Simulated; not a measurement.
Cost and result up the ladder for trans-Co(NH3)2(tfac)2 (C10H14CoF6N2O4) (37 atoms). Charge 0, multiplicity 4. Geometry: r2SCAN-D4/def2-SVP.

```csv
atom,x (Å),y (Å),z (Å)
C1,2.0478,-2.0988,0.4632
C2,2.3960,-3.5014,0.8993
C3,3.0646,-1.2928,-0.1236
C4,2.8994,0.0691,-0.4082
C5,4.1137,0.8628,-0.9097
C6,-2.0486,2.1000,-0.4633
C7,-2.4005,3.5006,-0.9025
C8,-3.0635,1.2933,0.1260
C9,-2.8966,-0.0685,0.4097
C10,-4.1090,-0.8640,0.9128
Co11,0.0014,0.0021,-0.0007
F12,3.8502,1.3979,-2.1130
F13,5.2266,0.1189,-1.0356
F14,4.3929,1.8696,-0.0688
F15,-5.2238,-0.1230,1.0362
F16,-3.8444,-1.3949,2.1178
F17,-4.3849,-1.8740,0.0748
N18,-0.0937,0.7921,2.0025
N19,0.0935,-0.7902,-2.0029
O20,0.8653,-1.7167,0.6799
O21,1.8612,0.7785,-0.3011
O22,-0.8659,1.7193,-0.6813
O23,-1.8579,-0.7768,0.3003
H24,-0.9673,1.2883,2.1922
H25,0.6706,1.4451,2.1843
H26,-0.0225,0.0380,2.6878
H27,0.0075,-0.0392,-2.6899
H28,-0.6643,-1.4528,-2.1760
H29,0.9715,-1.2761,-2.1980
H30,1.6132,-4.1950,0.5567
H31,2.3923,-3.5435,2.0011
H32,3.3784,-3.8329,0.5379
H33,4.0529,-1.7296,-0.2682
H34,-1.6089,4.1941,-0.5811
H35,-3.3750,3.8375,-0.5247
H36,-2.4199,3.5341,-2.0046
H37,-4.0524,1.7288,0.2707
```

The program on 2 threads of AMD EPYC 7R13 on a shared host and a share (18 GiB) of an NVIDIA H100 80GB HBM3. Times are rough, and most runs start from the orbitals of an earlier one. r2SCAN0-D4/def2-TZVP serves as the yardstick here, not as an exact answer. Differences are given only for rows in sets of like size (and for xTB, whose basis is part of the method), since another set adds its own error. Binding counts from free atoms at the same level (C triplet, Co quartet, F doublet, N quartet, O triplet, H doublet; other spins of the atoms weren't run), without zero-point energy or a counterpoise term.

Correlated methods freeze 27 core orbitals; core or outer-core shells of Co are correlated, in sets that lack core-valence functions. The rows differ in basis, and correlated rows in double-zeta sets carry the largest basis error. Single mean-field runs in def2-SVP, def2-TZVP are fitted with def2-universal-jkfit. No other spin state of charge 0 was run. Another isomer (quartet) lies 0.04 eV lower at PBE-D4/def2-SVP; other spin states weren't run for this one.

Run but left out: HF/STO-3G (⟨S²⟩ 5.04, where a pure state has 3.75).

Correlated methods converge slowly with the basis, most of all in double-zeta sets.

```json
{"level": "PBE-D4/def2-SVP", "functions": "409", "wall time": "6 s"}
{"level": "PBE0-D4/def2-SVP", "functions": "409", "wall time": "8 s"}
{"level": "PBE-D4/def2-TZVP (with forces)", "functions": "811", "wall time": "11 s"}
{"level": "MP2/def2-SVP", "functions": "409", "wall time": "11 s"}
{"level": "r2SCAN-D4/def2-TZVP", "functions": "811", "wall time": "13 s"}
{"level": "PBE0-D4/def2-TZVP", "functions": "811", "wall time": "18 s"}
{"level": "r2SCAN0-D4/def2-TZVP", "functions": "811", "wall time": "18 s"}
```

**Question.** Estimate what each level gives for the binding energy per atom (eV).

**Answer.** 
| level | binding energy per atom (eV) | difference from r2SCAN0-D4/def2-TZVP (eV) |
| --- | --- | --- |
| PBE-D4/def2-SVP | 4.72 | – |
| PBE0-D4/def2-SVP | 4.55 | – |
| PBE-D4/def2-TZVP (with forces) | 4.60 | 0.26 |
| MP2/def2-SVP | 4.36 | – |
| r2SCAN-D4/def2-TZVP | 4.46 | 0.12 |
| PBE0-D4/def2-TZVP | 4.45 | 0.11 |
| r2SCAN0-D4/def2-TZVP | 4.34 | 0.00 |
